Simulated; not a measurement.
The numbers below are computed, except where a source is named.
Ionisation ladder of strontium, from Sr to Sr21+. Each ion is in the ground configuration listed by NIST, and IE = E(next ion) - E(this ion). Code: a radial shooting solver on a logarithmic mesh with Libxc functionals. Model: non-relativistic Kohn-Sham, PBE, spin-polarised, spherical densities, point nucleus; open shells are filled with parallel spins first (spin-orbit coupling, left out, can overturn this in heavy ions); relativity is left out, which matters for an element this heavy.

species,configuration,E (hartree),"IE, Delta-SCF (eV)",-e(HOMO) (eV),HOMO,"IE, NIST (eV)",kind,error (eV)
Sr,[Kr] 5s2,-3132.94866,5.618,3.479,5s,5.695,exp.,-0.077
Sr+,[Kr] 5s1,-3132.74220,11.020,8.549,5s up,11.030,exp.,-0.010
Sr2+,[Kr],-3132.33722,42.906,36.453,4p,42.884,exp.,+0.023
Sr3+,[Ar] 3d10 4s2 4p5,-3130.76044,56.203,49.466,4p down,56.280,semi-emp.,-0.077
Sr4+,[Ar] 3d10 4s2 4p4,-3128.69501,69.915,63.009,4p down,71,semi-emp.,-0.785
Sr5+,[Ar] 3d10 4s2 4p3,-3126.12567,88.832,81.187,4p up,88,theory,+0.832
Sr6+,[Ar] 3d10 4s2 4p2,-3122.86116,104.36,96.543,4p up,104,theory,+0.4
Sr7+,[Ar] 3d10 4s2 4p1,-3119.02611,120.08,112.21,4p up,121.2,semi-emp.,-1.1
Sr8+,[Ar] 3d10 4s2,-3114.61329,156.58,148.11,4s,158.3,semi-emp.,-1.7
Sr9+,[Ar] 3d10 4s1,-3108.85906,176.11,167.37,4s up,177.3,exp.,-1.2
Sr10+,[Ar] 3d10,-3102.38715,325.52,304.99,3d,324.1,exp.,+1.5
Sr11+,[Ar] 3d9,-3090.42439,367.65,346.32,3d down,362,theory,+5.6
Sr12+,[Ar] 3d8,-3076.91362,411.29,389.22,3d down,408,theory,+3.3
Sr13+,[Ar] 3d7,-3061.79904,456.35,433.59,3d down,454,theory,+2.4
Sr14+,[Ar] 3d6,-3045.02848,502.72,479.33,3d down,499,theory,+3.7
Sr15+,[Ar] 3d5,-3026.55403,564.88,539.92,3d up,562,theory,+2.9
Sr16+,[Ar] 3d4,-3005.79499,615.75,590.08,3d up,612,theory,+3.7
Sr17+,[Ar] 3d3,-2983.16660,667.97,641.64,3d up,665,theory,+3.0
Sr18+,[Ar] 3d2,-2958.61920,721.45,694.51,3d up,722,theory,-0.6
Sr19+,[Ar] 3d1,-2932.10641,776.08,748.58,3d up,774,theory,+2.1
Sr20+,[Ar],-2903.58615,931.86,906.87,3p,932,semi-emp.,-0.1
Sr21+,[Ne] 3s2 3p5,-2869.34095,981.85,956.87,3p down,982,semi-emp.,-0.3

Reference values: NIST Atomic Spectra Database (exp. = measured, semi-emp. = semi-empirical, theory = theoretical value adopted there). Errors are taken from the NIST values before rounding. The ionisation energy per charge of the ion left behind rises most, in proportion, at Sr2+ ([Kr]), from 5.510 to 14.302 eV. Against the entries that are not theoretical the mean signed error is -0.4 % and the largest -1.3 %. Relativity is left out here, which matters for elements this heavy. Open shells are spherical and high-spin; term and fine-structure splittings are not resolved.

Time and hardware: 23 timed runs behind this needed 0.1 to 0.18 s of wall time each (median 0.13 s), on one thread (processor not recorded).
